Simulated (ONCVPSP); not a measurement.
**Debugging a pseudopotential input (actinium (Ac), ONCVPSP 4.0.1)**

Command:

```bash
oncvpsp.x < Ac.dat > Ac.out
```

Input:

```
# ATOM AND REFERENCE CONFIGURATION
# atsym  z   nc   nv     iexc    psfile
  Ac 89.00   13    5        4      upf
#
#   n    l    f
    1    0    2.00
    2    0    2.00
    2    1    6.00
    3    0    2.00
    3    1    6.00
    3    2   10.00
    4    0    2.00
    4    1    6.00
    4    2   10.00
    4    3   14.00
    5    0    2.00
    5    1    6.00
    5    2   10.00
    6    0    2.00
    6    1    6.00
    6    2    1.00
    7    0    1.00
    7    1    1.00
#
# PSEUDOPOTENTIAL AND OPTIMIZATION
# lmax
    3
#
#   l,   rc,      ep,       ncon, nbas, qcut
    0    2.90    0.00    7    8    3.70
    1    3.85    0.00    4    8    3.10
    2    4.00    0.00    4    8    4.20
    3    4.15    0.03    3    7    2.60
#
# LOCAL POTENTIAL
# lloc, lpopt,  rc(5),   dvloc0
    4    2    1.95    0.00
#
# VANDERBILT-KLEINMAN-BYLANDER PROJECTORs
# l, nproj, debl
    0    2    1.00
    1    2    2.70
    2    2    2.70
    3    1    3.60
#
# MODEL CORE CHARGE
# icmod, fcfact, rcfact
    1    0.45    0.00
#
# LOG DERIVATIVE ANALYSIS
# epsh1, epsh2, depsh
   -3.00    5.00    0.02
#
# OUTPUT GRID
# rlmax, drl
    6.00    0.01
#
# TEST CONFIGURATIONS
# ncnf
    4
# nvcnf
#   n    l    f
    5
    6    0    2.00
    6    1    6.00
    6    2    1.00
    7    0    2.00
    7    1    0.00
#
    5
    6    0    2.00
    6    1    6.00
    6    2    1.00
    7    0    1.00
    7    1    0.00
#
    5
    6    0    2.00
    6    1    6.00
    6    2    1.00
    7    0    0.00
    7    1    0.00
#
    5
    6    0    2.00
    6    1    6.00
    6    2    1.00
    7    0    0.00
    7    1    1.00
#
```

This is an input that runs to its end, with one change: ncon of l = 0 set to 7.

Task: How does the run end?

Result: The program refuses the input: "test_data: must have 3 <= ncon <= 5, l= 0".

```
ONCVPSP  (Optimized Norm-Conservinng Vanderbilt PSeudopotential)
scalar-relativistic version 4.0.1

test_data: must have 3 <= ncon <= 5, l=   0
test_data: must have ncon+3 <= nbas <= ncon+5, l=   0
 for nproj=2
ERROR: test_data found   2 ERROR; stopping
```
